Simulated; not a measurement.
Species: Tm. Configuration: [Xe] 4f13 6s2 (the NIST ground configuration). Calculated with a radial shooting solver on a logarithmic mesh with Libxc functionals: Dirac Kohn-Sham, revPBE, spin-unpolarised, spherical densities, finite nucleus; open shells are shared between the two j in proportion to 2j + 1; Fermi nuclear charge, rms radius 5.2256 fm.

Normalised radial functions P(r) = r R(r) (large component), r in bohr:

```
   r/bohr * 5s1/2 (the largest magnitude, 1.06, reaches the edge; | marks zero)
0.0008552                             |*
 0.001187                             |*
 0.001648                             | *
 0.002288                             | *
  0.00315                             |  *
 0.004373                             |   *
 0.006071                             |   *
 0.008361                             |   *
  0.01161                             |   *
  0.01611                             |  *
  0.02237                             |*
   0.0308                           * |
  0.04276                       *     |
  0.05936                      *      |
   0.0824                          *  |
   0.1135                             |   *
   0.1575                             |         *
   0.2187                             |    *
   0.3035                     *       |
    0.418               *             |
   0.5803                            *|
   0.8056                             |                  *
    1.109                             |                          *
     1.54                             |                   *
    2.138                             |       *
    2.968                             | *
    4.087                             *
    5.673                             *
    7.876                             *
    10.93                             *
    15.06                             *
     20.9                             *
```

5s1/2: eigenvalue -53.256 eV, 4 radial nodes at r = 0.0241, 0.0958, 0.250, 0.591 bohr, <r> = 1.23 bohr, 90 % of the charge inside 1.78 bohr.

Run time: the calculation behind this took 0.41 s of wall time on one thread (processor not recorded).
